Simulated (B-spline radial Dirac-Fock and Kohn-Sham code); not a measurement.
**Db⁸¹⁺: scattering cross sections and density moments**

System: dubnium as Db⁸¹⁺ in the configuration [Ar] 3d6 (predicted ground configuration).

These are calculated numbers from a radial atomic solver; the model is Dirac-Fock orbitals of the configuration average with a finite nucleus.

| Item | Value |
| --- | --- |
| Sum of ⟨r⟩ | 1.993 bohr |
| Sum of ⟨r²⟩ | 0.2379 bohr² |
| Sum of ⟨1/r⟩ | 764.04 per bohr |
| Langevin diamagnetic susceptibility | -0.188 × 10⁻⁶ cm³/mol |
| Lamb shielding (α²/3)Σ⟨1/r⟩ | 13560 ppm |

Coherent scattering is the Thomson cross section weighted by f₀², without anomalous dispersion; incoherent scattering is Klein-Nishina weighted by S. The Lamb formula is the non-relativistic shielding expression. Electron correlation is left out. A dash stands where the photon energy is too low for the impulse approximation behind that column.

```tsv
hν (keV)	coherent (b)	incoherent (b)	incoherent per electron (b)
1	383.0	–	–
2	382.5	–	–
10	365.7	–	–
17.4793	333.8	–	–
30	264.6	–	–
50	169.0	–	–
200	24.93	7.078	0.295
1000	1.479	4.814	0.201
```

Incoherent scattering overtakes coherent scattering between 200 and 1000 keV.
